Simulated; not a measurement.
Reactions of `O=C[CH2][GeH3]`.

Isolated molecules relaxed with PBE0-D4/def2-TZVP; ΔE leaves out vibrations. CCSD(T)/CBS adds triple-zeta CCSD(T) − MP2 to the extrapolated MP2 energy (def2 sets, frozen cores). This one scheme is used for every species. DFT in def2-TZVPP. B3LYP here is the variant with VWN-RPA as its local correlation; programs differ in this. Elements past krypton have def2 core potentials. For Ga, Ge, In outer-core shells are correlated without core-valence functions, which leaves a few kJ/mol of doubt a bond. Scalar relativity is left out up to krypton. Each species was taken in one conformer, which may not be the lowest.

```
                                                                                      reaction  CCSD(T)/CBS(def2) (kcal/mol)
                                           `O=C[CH2][GeH3]` + `OCS` → `O=COCS` + `[CH3][GeH3]`                         -11.9
                           `O=C[CH2][GeH3]` + `[CH3][AlH][Cl]` → `[CH3][AlH][GeH3]` + `O=CCCl`                          50.2
               `O=C[CH2][GeH3]` + `[CH3][In]([CH3])[NH2]` → `[CH3][In]([NH2])[GeH3]` + `CCC=O`                          -9.6
                                          `O=C[CH2][GeH3]` + H₂S → `[SH][GeH3]` + acetaldehyde                         -12.1
                               `O=C[CH2][GeH3]` + `CO[SiH](C)C` → `C[SiH](C)[GeH3]` + `COCC=O`                          37.6
                                       `O=C[CH2][GeH3]` + `O=CO` → `O=C(O)[CH2][GeH3]` + `C=O`                             ?
                                     `O=C[CH2][GeH3]` + `[GaH3]` → `[GaH2][CH2][GeH3]` + `C=O`                             ?
                           `O=C[CH2][GeH3]` + `OB(O)O[SiH3]` → `OB(O)[O][GeH3]` + `O=CC[SiH3]`                          13.9
`O=C[CH2][GeH3]` + `[OH][GeH]([GeH3])[GeH3]` → `[OH][Ge]([GeH3])([GeH3])[GeH3]` + acetaldehyde                         -11.9
                                       `O=C[CH2][GeH3]` + `C#CCO` → `C#CCOC=O` + `[CH3][GeH3]`                             ?
```

Question: Fill in the missing values. (Best estimate.)

Answer: the program gave: `O=C[CH2][GeH3]` + `O=CO` → `O=C(O)[CH2][GeH3]` + `C=O`: +1.5 kcal/mol; `O=C[CH2][GeH3]` + `[GaH3]` → `[GaH2][CH2][GeH3]` + `C=O`: -2.6 kcal/mol; `O=C[CH2][GeH3]` + `C#CCO` → `C#CCOC=O` + `[CH3][GeH3]`: -10.9 kcal/mol.

Largest T1 diagnostic: 0.016, for `O=CO`.

Wall times of runs on species here (3 to 15 atoms): PBE0-D4/def2-TZVPP single point (28 runs), 0.25 to 28 s each on 2 to 4 threads, plus one NVIDIA H100 GPU for 3 of the runs; PBE0-D4/def2-TZVP relaxation (28 runs), 0.6 to 76 s each on 2 to 4 threads, plus one NVIDIA H100 GPU for 5 of the runs; CCSD(T)/def2-TZVPP single point (28 runs), 0.3 s to 10 min each on 2 to 4 threads, plus one NVIDIA H100 GPU for 5 of the runs; PBE0-D4/def2-TZVP vibrational analysis (23 runs), 2.9 s to 3.8 min each on 2 to 4 threads, plus one NVIDIA H100 GPU for 2 of the runs. They ran on various AMD EPYC, Arm Neoverse and Intel Xeon processors (where recorded). Some hosts and some GPUs were shared, and the program was a development build.
